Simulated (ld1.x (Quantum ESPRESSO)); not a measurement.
## radium (Ra), TM semilocal: configuration errors across variants

ld1.x (Quantum ESPRESSO) 7.5 input, shortened:

```
&input
   title='Ra', zed=88., rel=1, dft='PBE', iswitch=3,
   config='[Rn] 6d0 7s2 7p0'
 /
 &inputp
   pseudotype=1, tm=.true., lloc=1,
   nlcc=.false.
 /
3
7S  1  0   2.00   0.00  3.45  3.45  0.0
6D  3  2   0.00   0.00  4.20  4.20  0.0
6P  2  1   6.00   0.00  2.40  2.40  0.0
 &test
   configts(1)='6p6 6d0 7s2 7p0'
 /
```

All-electron excitation energies from the reference (eV): (1) 6p6 6d0 7s1 7p0 5.445; (2) 6p6 6d0 7s0 7p0 15.593; (3) 6p6 6d0 7s1.5 7p0 2.169; (4) 6p5 6d0 7s2 7p0 20.797; (5) 6p6 6d1 7s0 7p0 7.080.

In the semilocal form every listed channel keeps its own potential, so the choice of the local channel does not act on these tests. It acts once the file is put into the separable form.

A semilocal file is local in each channel, so a ghost entry of none says nothing of the separable form that plane-wave codes build from it.

Tests that are not counted but printed errors over 1 eV. “base”: 6p6 6d0 7s1 7p1 (pseudo-atom not self-consistent, printed error -21.0 eV); 6p6 6d0 7s0 7p2 (solver errors, printed error -6.6 eV). “local potential the s channel”: 6p6 6d0 7s0 7p2 (solver errors, printed error -6.6 eV). “wave 6d (bound): rc 4.20 bohr becomes 6d (bound): rc 4.92 bohr”: 6p6 6d0 7s1 7p1 (pseudo-atom not self-consistent, printed error -21.0 eV); 6p6 6d0 7s0 7p2 (solver errors, printed error -6.6 eV). “core correction a·sin(br)/r model core inside 1.78 bohr”: 6p6 6d0 7s1 7p1 (pseudo-atom not self-consistent, printed error +6.9 eV); 6p6 6d0 7s0 7p2 (solver errors, printed error -6.6 eV). “all radii scaled by about 1.05 (s 3.64, p 2.54, d 4.42 bohr)”: 6p6 6d0 7s1 7p1 (pseudo-atom not self-consistent, printed error -14.2 eV); 6p6 6d0 7s0 7p2 (solver errors, printed error -6.6 eV).

1 further variants failed, have other tests or too few solved ones, and are left out.

Errors AE − PS in meV (a dash: test not solved or not reliable):

```tsv
change	(1)	(2)	(3)	(4)	(5)	bound ghosts
base	+5.5	+26	+0.8	-4.2	-14	none
local potential the s channel	+5.5	+26	+0.8	-4.2	-14	none
wave 6d (bound): rc 4.20 bohr becomes 6d (bound): rc 4.92 bohr	+5.5	+26	+0.8	-4.2	-13	none
core correction a·sin(br)/r model core inside 1.78 bohr	+2.0	-6.4	+0.4	-31	-23	none
all radii scaled by about 1.05 (s 3.64, p 2.54, d 4.42 bohr)	+4.8	+27	+0.6	-30	-17	none
```

(1) Give the same row for: form changed from semilocal to separable (Kleinman–Bylander), still TM; local potential all-electron potential smoothed inside 4.10 bohr (lloc = -1).

Answers

(1) +5.1, +20, +0.8, -33, -17; bound ghosts: none.

Time and hardware: 6 timed runs behind this took 1.8 to 2.7 s of wall time each (median 2.5 s), on one thread (processor not recorded).
